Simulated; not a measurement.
Reactions of `C[SiH2]OP`.

Gas-phase electronic energies from the program, PBE0-D4/def2-TZVP geometries. CBS: MP2 limit from def2 TZ/QZ plus the TZ coupled-cluster correction, frozen cores. This one scheme is used for every species, atoms too. DFT in def2-TZVPP. B3LYP here is the variant with VWN-RPA as its local correlation; programs differ in this. Open shells (•) are unrestricted, without spin–orbit coupling. Spin–orbit coupling would lower the free atoms: a little for C, O, Si. For As outer-core shells are correlated without core-valence functions, so the limit isn't a true one: a few kJ/mol of doubt a bond, and 10 to 20 or more in all where bonds break to atoms. Scalar relativity is left out up to krypton. Each species was taken in one conformer, which may not be the lowest.

```csv
reaction,CCSD(T)/CBS(def2) (kJ/mol)
`C[SiH2]OP` + `O[AsH2]` → `PO[AsH2]` + `C[SiH2]O`,4
`C[SiH2]OP` + H₂O → `O[SiH2]OP` + CH₄,?
`C[SiH2]OP` + `NCS` → `NCSP` + `C[SiH2]O`,-38
`C[SiH2]OP` → `C[SiH](O)P`,-35
`C[SiH2]OP` → `CO[SiH2]P`,?
`C[SiH2]OP` → `[CH2]` (triplet) + `[SiH3]OP`,486
`C[SiH2]OP` + `O[SiH](O)N[SiH2]F` → `CN([SiH2]F)[SiH](O)O` + `[SiH3]OP`,96
`C[SiH2]OP` + `BC(O)[SiH3]` → `BC(O)[SiH2]C` + `[SiH3]OP`,4
`C[SiH2]OP` → C• + 7 H• + O• + P• + Si•,3744
`C[SiH2]OP` + H₂ → `[SiH3]OP` + CH₄,?
```

(1) Fill in the missing values. (An estimate is asked.)

Largest T1 diagnostic: 0.013, for `BC(O)[SiH3]`.

Results:

(1) The calculation gave: `C[SiH2]OP` + H₂O → `O[SiH2]OP` + CH₄: -108.1 kJ/mol; `C[SiH2]OP` → `CO[SiH2]P`: +68.8 kJ/mol; `C[SiH2]OP` + H₂ → `[SiH3]OP` + CH₄: -17.3 kJ/mol.

Wall times of runs on species here (2 to 15 atoms): PBE0-D4/def2-TZVPP single point (18 runs), 0.05 to 15 s each on 2 to 4 threads, plus one NVIDIA H100 GPU for 2 of the runs; PBE0-D4/def2-TZVP vibrational analysis (12 runs), 0.15 s to 3.3 min each on 2 threads. They ran on various AMD EPYC, Arm Neoverse and Intel Xeon processors (where recorded). Some hosts and some GPUs were shared with other jobs. The program was a development build.
